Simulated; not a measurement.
Computed with an electronic-structure code on PBE0-D4/def2-TZVP structures; ΔE is electronic, products minus reactants. CBS: MP2 limit from def2 TZ/QZ plus the TZ coupled-cluster correction, frozen cores. Functionals use def2-TZVPP. B3LYP here is the variant with VWN-RPA as its local correlation; programs differ in this. For Ga outer-core shells are correlated without core-valence functions, which leaves a few kJ/mol of doubt a bond. Scalar relativity is left out up to krypton. Each species was taken in one conformer, which may not be the lowest.

`C[CH](C)[Ga]([OH])[OH]` + `F[SiH]1[SiH2]S1` → `C[Si]1(F)[SiH2]S1` + `C[CH2][Ga]([OH])[OH]`  (formal exchange of groups at a C–C bond)

`C[CH](C)[Ga]([OH])[OH]`:

Cartesian coordinates in Å:
```
C 1.169 -1.302 0.124
C -0.203 -0.649 -0.020
C -0.928 -0.545 1.316
Ga -0.062 1.089 -0.937
O 0.969 1.295 -2.379
O -0.878 2.624 -0.494
H 1.683 -1.394 -0.836
H 1.074 -2.306 0.552
H 1.820 -0.729 0.791
H -0.806 -1.269 -0.695
H -1.935 -0.130 1.212
H -0.383 0.087 2.024
H -1.029 -1.532 1.781
H 0.945 2.190 -2.724
H -1.436 2.573 0.284
```

`F[SiH]1[SiH2]S1`:

Z-matrix (Å, degrees):
```
Si
Si 1 2.236
S 1 2.119 2 59.8
F 1 1.595 2 121.7 3 104.2
H 1 1.476 2 127.5 3 -101.8
H 2 1.482 1 124.1 3 99.5
H 2 1.481 1 121.7 3 -100.3
```

`C[Si]1(F)[SiH2]S1`:

Z-matrix (Å, degrees):
```
C
Si 1 1.849
H 1 1.092 2 110.6
H 1 1.091 2 110.1 3 -120.6
H 1 1.093 2 109.9 3 119.7
F 2 1.600 1 107.7 3 -57.7
Si 2 2.239 1 128.5 3 98.4
S 2 2.125 1 117.8 3 170.5
H 7 1.482 2 122.6 1 -157.2
H 7 1.484 2 124.1 1 4.1
```

`C[CH2][Ga]([OH])[OH]`:

Cartesian coordinates in Å:
```
C 1.820 -0.325 -0.152
C 0.772 0.583 0.482
Ga -1.072 0.122 0.037
O -1.431 -1.264 -1.042
O -2.462 1.053 0.680
H 2.831 -0.018 0.132
H 1.765 -0.307 -1.242
H 1.694 -1.365 0.155
H 0.921 1.626 0.186
H 0.850 0.575 1.574
H -2.361 -1.424 -1.211
H -3.325 0.745 0.400
```

| level | ΔE (kJ/mol) |
| --- | --- |
| r2SCAN-D4 | -62.3 |
| PBE0-D4 | -60.8 |
| B3LYP-D4 | -59.8 |
| PBE | -60.7 |
| r2SCAN | -62.6 |
| HF/def2-TZVPP | -59.9 |
| CCSD(T)/def2-TZVPP | -56.3 |
| HF/CBS(def2) | -60.0 |

(1) What does CCSD(T)/CBS give? (Estimate.)

Largest T1 diagnostic among the species: 0.014.

Answers

(1) Computed: -57.2 kJ/mol. The listed levels differ from it by -5.1, -3.6, -2.6, -3.5, -5.4, -2.7, 0.9, -2.8 kJ/mol.

CCSD(T)/CBS has its own doubt, a few kJ/mol and more with outer-core shells, so smaller differences from it don't rank the levels.

Wall times of runs on species here (7 to 15 atoms): PBE0-D4/def2-TZVPP single point (4 runs), 2.2 to 3.4 s each on 2 to 4 threads, plus one NVIDIA H100 GPU for one of the runs; B3LYP-D4/def2-TZVPP single point (4 runs), 2.6 to 5.5 s each on 2 to 4 threads, plus one NVIDIA H100 GPU for one of the runs; PBE0-D4/def2-TZVP relaxation (4 runs), 20 s to 2.7 min each on 2 to 4 threads, plus one NVIDIA H100 GPU for one of the runs; PBE0-D4/def2-TZVP vibrational analysis (2 runs), 83 s to 2.8 min each on 2 to 4 threads. They ran on various AMD EPYC, Arm Neoverse and Intel Xeon processors. The hosts and some GPUs were shared, and the program was a development build.
